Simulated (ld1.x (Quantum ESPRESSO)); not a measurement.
# Es: ultrasoft pseudisation with PBE, fully relativistic reference atom.

```json
{
 "Element": "einsteinium",
 "Generator": "ld1.x (Quantum ESPRESSO) 7.5",
 "Type": "ultrasoft",
 "Functional": "PBE",
 "Relativity": "fully relativistic",
 "Frozen core": "[Xe] 4f14 5d10",
 "Valence charge": "21",
 "Reference configuration": "5f11 6s2 6p6 6d0 7s2 7p0",
 "Partial waves": "6s (bound): rcut 1.80, rcutus 2.10 bohr; 7s (bound): rcut 1.80, rcutus 2.10 bohr; 6p (bound): rcut 2.40, rcutus 3.20 bohr; 7p (bound, empty): rcut 2.40, rcutus 3.20 bohr; 6d (bound, empty): rcut 3.60, rcutus 4.35 bohr; 6d channel at 0.4 Ry: rcut 3.60, rcutus 4.35 bohr; 5f (bound): rcut 1.00, rcutus 1.30 bohr; 5f channel at 0.05 Ry: rcut 1.00, rcutus 1.30 bohr",
 "Local potential": "all-electron potential smoothed inside 3.20 bohr (lloc = -1)",
 "Core correction": "Bessel-smoothed model core inside 1.05 bohr",
 "Augmentation charge": "PSQ, inside the norm-conserving radii"
}
```

Open shells are filled in proportion to 2j + 1 (rel_dist='average').

All-electron outer shells of the reference configuration (PBE, scalar-relativistic, ld1.x):

```json
{"shell": "5p", "level (eV)": "-272.11", "outermost node (bohr)": "0.36", "outermost maximum (bohr)": "0.62"}
{"shell": "5d", "level (eV)": "-131.47", "outermost node (bohr)": "0.38", "outermost maximum (bohr)": "0.69"}
{"shell": "6s", "level (eV)": "-58.16", "outermost node (bohr)": "0.67", "outermost maximum (bohr)": "1.17"}
{"shell": "6p", "level (eV)": "-24.53", "outermost node (bohr)": "0.77", "outermost maximum (bohr)": "1.43"}
{"shell": "5f", "level (eV)": "-4.53", "outermost node (bohr)": "0.38", "outermost maximum (bohr)": "0.84"}
{"shell": "7s", "level (eV)": "-4.01", "outermost node (bohr)": "1.53", "outermost maximum (bohr)": "3.25"}
{"shell": "7p", "level (eV)": "-0.85", "outermost node (bohr)": "2.02", "outermost maximum (bohr)": "5.10"}
{"shell": "6d", "level (eV)": "-0.63", "outermost node (bohr)": "0.93", "outermost maximum (bohr)": "2.44"}
```

Q: Is a potential produced?

A: No. ld1.x (Quantum ESPRESSO) 7.5 stopped with "chargeps: negative rho": the spherical valence density built from the smooth waves and the augmentation charge turned negative at some radius.

Time and hardware: the calculation behind this lasted 0.34 s of wall time on one thread (processor not recorded).
